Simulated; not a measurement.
**From B to In: the HOMO–LUMO gap**

One atom is swapped for its congeners: C2H3BF2 (vinyldifluoroborane) `C=CB(F)F`; C2H3AlF2 `C=[CH][Al]([F])[F]`; C2H3F2Ga `C=[CH][Ga]([F])[F]`; C2H3F2In `C=[CH][In]([F])[F]`. All are singlets with charge 0.

Shapes, held fixed at every level: PBE0-D4/def2-TZVP. Programs: an electronic-structure code. Values in eV.

```json
{"level": "SPW92/def2-TZVPP", "C2H3BF2": "4.94", "C2H3AlF2": "5.14", "C2H3F2Ga": "5.12", "C2H3F2In": "4.89"}
{"level": "r2SCAN-D4/def2-TZVPP", "C2H3BF2": "5.44", "C2H3AlF2": "5.59", "C2H3F2Ga": "5.58", "C2H3F2In": "5.46"}
{"level": "BHLYP-D4/def2-TZVPP", "C2H3BF2": "9.16", "C2H3AlF2": "9.07", "C2H3F2Ga": "9.08", "C2H3F2In": "8.92"}
{"level": "PBE0-D4/def2-TZVPP", "C2H3BF2": "7.13", "C2H3AlF2": "7.21", "C2H3F2Ga": "7.22", "C2H3F2In": "7.18"}
{"level": "r2SCAN0-D4/def2-TZVPP", "C2H3BF2": "7.41", "C2H3AlF2": "7.48", "C2H3F2Ga": "7.48", "C2H3F2In": "7.44"}
{"level": "wB97X-V/def2-TZVPP", "C2H3BF2": "11.75", "C2H3AlF2": "11.68", "C2H3F2Ga": "11.69", "C2H3F2In": "11.51"}
```

At wB97X-V/def2-TZVPP the HOMO–LUMO gap isn't monotonic: it is largest for B and smallest for In (11.75 and 11.51 eV). 2 of 6 levels show this order throughout; 2 agree on the largest and the smallest. For atoms past krypton def2 sets carry core potentials with scalar relativity. Relativity is left out for Ga unless named. Orbital gaps aren't excitation energies, and the LUMO depends on the basis.

Timing: 24 timed runs behind this (inputs of 8 atoms) took 0.6 to 8 s of wall time each (median 2.7 s), on 2 to 4 threads of Intel Xeon 6975P-C (where recorded). Among them: PBE0-D4/def2-TZVPP single point (4 runs), 1.3 to 3 s each; wB97X-V/def2-TZVPP single point (4 runs), 2.9 to 8 s each. Each time covers all that its run computed. Some hosts were shared, and the program was a development build.
